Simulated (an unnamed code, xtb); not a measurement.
One start, two levels: CH6Cl2Si2 (intended: SMILES [SiH3]C[SiH](Cl)Cl), flat 2D drawing with 0.05 A of noise.

```xyz
11

Si    -0.0936     1.4640    -1.3333
C      0.0181    -0.0275    -0.0240
Si     0.1018    -1.5197     1.3069
Cl     1.9509    -1.7503     0.7657
Cl    -1.7345    -1.2001     1.8054
H     -1.4847     1.7296    -0.8850
H      1.2395     1.1889    -1.7225
H     -0.1854     2.5251    -2.2969
H      1.0282    -0.1084    -0.2900
H     -0.9974     0.2750     0.3720
H      0.1571    -2.5766     2.3016
```
Charge 0, spin multiplicity 1.

With GFN2-xTB in xtb the first stationary point (minimum) lies 144.9 kcal/mol below the start; the intended bonds are there; point group Cs.

What does PBE0/def2-TZVP, restricted as run in the unnamed code give from the same start?

The same connectivity: the first stationary point (minimum) lies 208.9 kcal/mol below the start; the intended bonds are there; point group C1.
Distances (Å): Si1–C2 1.882, Si1–H6 1.486, Si1–H7 1.484, Si1–H8 1.487, C2–Si3 1.847, C2–H9 1.095, C2–H10 1.096, Si3–Cl4 2.049, Si3–Cl5 2.051, Si3–H11 1.477; angles (°): C2–Si1–H6 109.6, C2–Si1–H7 110.4, C2–Si1–H8 110.0, H6–Si1–H7 109.1, H6–Si1–H8 108.6, H7–Si1–H8 109.0, Si1–C2–Si3 115.5, Si1–C2–H9 109.1, Si1–C2–H10 108.7, Si3–C2–H9 108.9, Si3–C2–H10 107.1, H9–C2–H10 107.2, C2–Si3–Cl4 110.1, C2–Si3–Cl5 110.5 (the first ones only).  Bonds are judged by distance (1.2 times the sum of covalent radii, 1.32 for bridging hydrogen, 1.5 where pieces are held stiffly; atoms across a flat four-ring of two O, N, S or halogen bridges, and doubly bridged s-block atoms, are not joined).
